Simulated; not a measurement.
The numbers below are computed, except where a source is named.
At VI, 80 electrons, occupied as [Hg]. Code: a radial shooting solver on a logarithmic mesh with Libxc functionals. Model: scalar-relativistic Kohn-Sham, BLYP, spin-polarised, spherical densities, point nucleus.

X-ray form factor f0, the Fourier transform of the density (f0(0) = 80):

| sin(theta)/lambda (1/angstrom) | f0 (electrons) |
|---|---|
| 0.05 | 79.374 |
| 0.1 | 77.584 |
| 0.15 | 74.861 |
| 0.2 | 71.513 |
| 0.25 | 67.846 |
| 0.3 | 64.111 |
| 0.4 | 57.054 |
| 0.5 | 50.965 |
| 0.6 | 45.871 |
| 0.8 | 37.933 |
| 1 | 31.841 |
| 1.25 | 25.777 |
| 1.5 | 21.197 |
| 2 | 15.842 |

Timing: the run behind this took 0.4 s on one thread (processor not recorded).
